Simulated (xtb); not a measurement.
xtb input (GFN2-xTB):

```bash
xtb mol.xyz --gfn 2 --sp --chrg -1 --uhf 2
```
mol.xyz:
```
2

Pb    -0.00000000    -0.00000000    -0.20489551
F      0.00000000     0.00000000     1.86682576
```

End of the output:

```
         :::::::::::::::::::::::::::::::::::::::::::::::::::::
         ::                     SUMMARY                     ::
         :::::::::::::::::::::::::::::::::::::::::::::::::::::
         :: total energy              -7.132969801786 Eh    ::
         :: gradient norm              0.086271829848 Eh/a0 ::
         :: HOMO-LUMO gap              4.535717606326 eV    ::
         ::.................................................::
         :: SCC energy                -7.133347759796 Eh    ::
         :: -> isotropic ES            0.197356183485 Eh    ::
         :: -> anisotropic ES         -0.007295614319 Eh    ::
         :: -> anisotropic XC         -0.001888663234 Eh    ::
         :: -> dispersion             -0.000551048510 Eh    ::
         :: repulsion energy           0.000377958010 Eh    ::
         :: add. restraining           0.000000000000 Eh    ::
         :: total charge              -1.000000000000 e     ::
         :::::::::::::::::::::::::::::::::::::::::::::::::::::

           -------------------------------------------------
          |                Property Printout                |
           -------------------------------------------------

    * Orbital Energies and Occupations

         #    Occupation            Energy/Eh            Energy/eV
      -------------------------------------------------------------
         1        2.0000           -0.6512656             -17.7218
         2        2.0000           -0.4136828             -11.2569
         3        2.0000           -0.1396441              -3.7999
         4        2.0000           -0.1396441              -3.7999
         5        2.0000           -0.1360810              -3.7030
         6        1.0000            0.0231483               0.6299
         7        1.0000            0.0231483               0.6299 (HOMO)
         8                          0.1898329               5.1656 (LUMO)
      -------------------------------------------------------------
                  HL-Gap            0.1666846 Eh            4.5357 eV
             Fermi-level            0.0250121 Eh            0.6806 eV

     #   Z          covCN         q      C6AA      α(0)
     1  82 Pb       0.745    -0.330   571.202    52.988
     2   9 F        0.745    -0.670    17.446     4.933

 Mol. C6AA /au·bohr⁶  :        763.977386
 Mol. C8AA /au·bohr⁸  :      99854.619976
 Mol. α(0) /au        :         57.920692

Wiberg/Mayer (AO) data.
largest (>0.10) Wiberg bond orders for each atom

 ---------------------------------------------------------------------------
     #   Z sym  total        # sym  WBO       # sym  WBO       # sym  WBO
 ---------------------------------------------------------------------------
Note: The following floating-point exceptions are signalling: IEEE_UNDERFLOW_FLAG IEEE_DENORMAL
normal termination of xtb
     1  82 Pb   0.589 --     2 F    0.589
     2   9 F    0.589 --     1 Pb   0.589
 ---------------------------------------------------------------------------

Topologies differ in total number of bonds
Writing topology from bond orders to xtbtopo.mol

molecular dipole:
                 x           y           z       tot (Debye)
 q only:        0.000       0.000      -2.236
   full:       -0.000      -0.000      -2.403       6.107
molecular quadrupole (traceless):
                xx          xy          yy          xz          yz          zz
 q only:        4.193       0.000       4.193       0.000       0.000      -8.387
  q+dip:        4.661       0.000       4.661      -0.000      -0.000      -9.322
   full:        2.809       0.000       2.809      -0.000      -0.000      -5.617

           -------------------------------------------------
          | TOTAL ENERGY               -7.132969801786 Eh   |
          | GRADIENT NORM               0.086271829848 Eh/α |
          | HOMO-LUMO GAP               4.535717606326 eV   |
           -------------------------------------------------

------------------------------------------------------------------------
------------------------------------------------------------------------
 total:
 SCF:
```
